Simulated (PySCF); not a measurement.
C$_{4}$H$_{9}$NO, triplet, geometry from GFN2-xTB (a higher spin typed on purpose: for a closed-shell molecule this is an excited state); PySCF with CASSCF(2,3)/STO-3G.

This input is right and runs as meant.

Input for PySCF:
```python
from pyscf import gto, scf, mcscf
import numpy

mol = gto.Mole()
mol.atom = '''
    C    -1.63956171   -0.45688255   -0.65924513
    N    -0.64631051    0.23077952    0.10766067
    C    -0.93836311    0.36677543    1.50170978
    C     0.71019633   -0.24687883   -0.25594417
    C     1.83625295    0.44447334    0.49839947
    O     0.88656499   -0.42344478   -1.53429888
    H    -2.60739917    0.02550609   -0.52169175
    H    -1.31840130   -0.41350784   -1.70364216
    H    -1.73261303   -1.51900310   -0.39167439
    H    -0.26586901    1.09201727    1.95463555
    H    -0.84808655   -0.58619856    2.04410429
    H    -1.96571642    0.71636569    1.61292060
    H     2.76902143    0.17781712    0.01037929
    H     1.72486664    1.53340252    0.47500155
    H     1.86470430    0.10077791    1.53121358
'''
mol.basis = 'sto-3g'
mol.spin = 2
mol.verbose = 4
mol.build()

mf = scf.ROHF(mol)
mf.kernel()
mc = mcscf.CASSCF(mf, 3, 2)
mc.fix_spin_(ss=2.0)
mc.kernel()
occ = numpy.linalg.eigvalsh(mc.fcisolver.make_rdm1(mc.ci, mc.ncas, mc.nelecas))[::-1]
ss = mc.fcisolver.spin_square(mc.ci, mc.ncas, mc.nelecas)[0]
print('natural occupations', occ.round(4), ' <S^2>', round(ss, 4))
```

It converges to -282.37010 Eh.

Edit:
```diff
 mc.fix_spin_(ss=2.0)
+mc.max_cycle_macro = 1
 mc.kernel()
```

**Question.** What happens when this is run?

**Answer.** max_cycle_macro is too small. The program accepts it and gives the same energy as the correct input, -282.37010 Eh, so here the slip does no harm.

Edit:
```diff
 mf.kernel()
-mc = mcscf.CASSCF(mf, 3, 2)
+mc = mcscf.CASSCF(mf, 3, 3)
 mc.fix_spin_(ss=2.0)
```

**Question.** What does the program do after this edit?

**Answer.** The active electrons leave an odd number for the core. The run stops with an error: `AssertionError`.

Edit:
```diff
 mf.kernel()
-mc = mcscf.CASSCF(mf, 3, 2)
+mc = mcscf.CASSCF(mf, 40, 2)
 mc.fix_spin_(ss=2.0)
```

**Question.** What does the program do after this edit?

**Answer.** The active space reaches past the basis. The run stops with an error: `AssertionError`.
